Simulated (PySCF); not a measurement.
Someone meant to run CAMB3LYP/def2-SVPD, TDA run with PySCF on BaF, charge +1, singlet, geometry from GFN2-xTB (such geometries of metal compounds can be far from the true shape) (core potentials on Ba).

The PySCF input:
```python
from pyscf import gto, scf, dft, tdscf

mol = gto.M(
    atom='''
Ba   -0.000000   -0.000000   -0.325436
F     0.000000    0.000000    2.024934
''',
    basis='def2-svpd',
    ecp={'Ba': 'def2-svpd'},
    charge=1,
    spin=0,
    verbose=4,
)

mf = dft.RKS(mol)
mf.xc = 'camb3lyp'
mf.kernel()
td = mf.TDDFT_TDA()
td.nstates = 5
td.kernel()
td.analyze(verbose=3)
```

It wrote (shortened):

```
direct_scf_tol = 1e-13
XC library pyscf.dft.libxc version 7.1.2
    S. Lehtola, C. Steigemann, M. J. T. Oliveira, and M. A. L. Marques,  SoftwareX 7, 1–5 (2018)
XC functionals = camb3lyp
    T. Yanai, D. P. Tew, and N. C. Handy,  Chem. Phys. Lett. 393, 51 (2004)
radial grids:
    Treutler-Ahlrichs [JCP 102, 346 (1995); DOI:10.1063/1.469408] (M4) radial grids

becke partition: Becke, JCP 88, 2547 (1988); DOI:10.1063/1.454033
pruning grids: <function nwchem_prune>
grids dens level: 3
symmetrized grids: False
atomic radii adjust function: <function treutler_atomic_radii_adjust>
small_rho_cutoff = 0
Set gradient conv threshold to 3.16228e-05
Initial guess from minao.
tot grids = 38192
init E= -114.993341805441
  HOMO = -0.693509462162824  LUMO = -0.27284899328383  gap/eV = 11.44675
cycle= 1 E= -124.932079645961  delta_E= -9.94  |g|= 0.732  |ddm|= 2.09
  HOMO = -0.298157814120769  LUMO = -0.221951397277699  gap/eV = 2.07368
cycle= 2 E= -124.371247154387  delta_E= 0.561  |g|= 1.93  |ddm|= 1.75
  HOMO = -0.523760885741424  LUMO = -0.209267923618231  gap/eV = 8.55779
cycle= 3 E= -125.045875354696  delta_E= -0.675  |g|= 0.0413  |ddm|= 1.26
  HOMO = -0.528119693174938  LUMO = -0.21447272031784  gap/eV = 8.53477
cycle= 4 E= -125.046251642515  delta_E= -0.000376  |g|= 0.0206  |ddm|= 0.0593
  HOMO = -0.532605041065774  LUMO = -0.213386556862417  gap/eV = 8.68638
cycle= 5 E= -125.046320686609  delta_E= -6.9e-05  |g|= 0.00414  |ddm|= 0.0135
  HOMO = -0.534243849715101  LUMO = -0.213157914449116  gap/eV = 8.73719
cycle= 6 E= -125.046324782268  delta_E= -4.1e-06  |g|= 0.000301  |ddm|= 0.00597
  HOMO = -0.534211794729576  LUMO = -0.213174398969564  gap/eV = 8.73587
cycle= 7 E= -125.046324874546  delta_E= -9.23e-08  |g|= 7.8e-05  |ddm|= 0.00108
  HOMO = -0.534210285178776  LUMO = -0.213168240659662  gap/eV = 8.73600
cycle= 8 E= -125.046324885132  delta_E= -1.06e-08  |g|= 1.42e-05  |ddm|= 0.000478
  HOMO = -0.534207593580459  LUMO = -0.213167688059897  gap/eV = 8.73594
cycle= 9 E= -125.046324885397  delta_E= -2.65e-10  |g|= 2.25e-06  |ddm|= 6.68e-05
  HOMO = -0.534208318258559  LUMO = -0.213167641722876  gap/eV = 8.73596
Extra cycle  E= -125.046324885401  delta_E= -4.35e-12  |g|= 1.05e-06  |ddm|= 5.94e-06
converged SCF energy = -125.046324885401
Traceback (most recent call last):
  File "input.py", line 18, in <module>
  File "site-packages/pyscf/scf/hf.py", line 1813, in __getattr__
AttributeError: 'RKS' object has no attribute 'TDDFT_TDA'
```

Problem. Why isn't this the intended calculation, and what should change?

Solution. The class name is misspelt. The run stops with an error: `AttributeError: 'RKS' object has no attribute 'TDDFT_TDA'`. Mend: TDA.
```diff
 mf.kernel()
-td = mf.TDDFT_TDA()
+td = mf.TDA()
 td.nstates = 5
```
The mended run converges to -125.04632 Eh.
